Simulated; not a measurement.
Lr61+, configuration [Kr] 4d6 (the NIST ground configuration).

Calculated with a radial shooting solver on a logarithmic mesh with Libxc functionals: scalar-relativistic Kohn-Sham, exchange-only r2SCAN, spin-polarised, spherical densities, finite nucleus; open shells are filled with parallel spins first (spin-orbit coupling, left out, can overturn this in heavy ions); meta-GGA in the generalised Kohn-Sham scheme; Fermi nuclear charge, rms radius 5.95 fm (estimated from 0.836 A^(1/3) + 0.57 fm).

Energy parts (Ry):
| part | energy |
|---|---|
| total | -69017.2317 |
| kinetic | 87192.6494 |
| electron-nucleus | -167913.7813 |
| Hartree | 12568.8618 |
| exchange | -864.9617 |

Orbitals (lengths in bohr, moments of r in powers of bohr; <r^-3> diverges for s and p1/2):
orbital  occ.  eigenvalue (Ry)       <r^4>      <r>  <r^-3>
1s up       1        -11570.02   1.045e-07  0.01142       -
1s down     1        -11570.02   1.045e-07  0.01142       -
2s up       1        -2474.114  0.00001341  0.04788       -
2s down     1        -2473.370  0.00001341  0.04787       -
2p up       3        -2012.929  0.00001399  0.04631   78220
2p down     3        -2012.267  0.00001399  0.04630   78260
3s up       1        -830.8349   0.0004520   0.1229       -
3s down     1        -830.6343   0.0004513   0.1229       -
3p up       3        -704.4665   0.0005855   0.1293   20470
3p down     3        -704.2247   0.0005836   0.1293   20460
3d up       5        -615.9735   0.0004499   0.1181    2017
3d down     5        -615.4216   0.0004491   0.1181    2015
4s up       1        -382.3823    0.006768   0.2488       -
4s down     1        -380.6878    0.006787   0.2489       -
4p up       3        -336.8316    0.009015   0.2658    6940
4p down     3        -335.1781    0.009057   0.2661    6918
4d up       5        -301.4150    0.009387   0.2650   679.1
4d down     1        -299.7350    0.009436   0.2652   679.0

The highest occupied level is 4d down at -4078.1 eV. Spin moment in Bohr magnetons: 4. Summed over all electrons, <r^2> = 1.438 bohr^2, which gives a Langevin (diamagnetic) susceptibility term of -1.14 x 10^-6 cm^3/mol. The spin density at the nucleus is -225.6 e/bohr^3 (1s -23.5, 2s -515.6, 3s 288.6, 4s 25.0). The electron density at the nucleus is 1.78e+07 e/bohr^3 (large components only). For comparison, the ionisation energy in NIST's Atomic Spectra Database is 4082 eV (theoretical). In exact Kohn-Sham theory the highest level is minus the ionisation energy, but local and semilocal functionals leave it too shallow, through self-interaction and a potential that decays too fast; potentials with the right tail come closer.

The calculation behind this needed 0.23 s of wall time on one thread (processor not recorded).
